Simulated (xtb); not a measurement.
CHCl, singlet, from a rough starting geometry.

Input for xtb:
```
$ xtb mol.xyz --gfn 2 --opt vtight --json

# file mol.xyz
3

C     -0.23558374     0.55771563     0.07324596
Cl     1.20779681    -0.13254317     0.00782805
H     -0.94363184    -0.26163184    -0.04755531
```

Q: What does this run give for the HOMO-LUMO gap, dipole moment, total energy at the end of the optimisation?

A: 
| Item | Value |
|---|---|
| HOMO-LUMO gap | 1.27 eV |
| dipole moment | 1.72 D |
| total energy at the end of the optimisation | -7.0577 Eh |
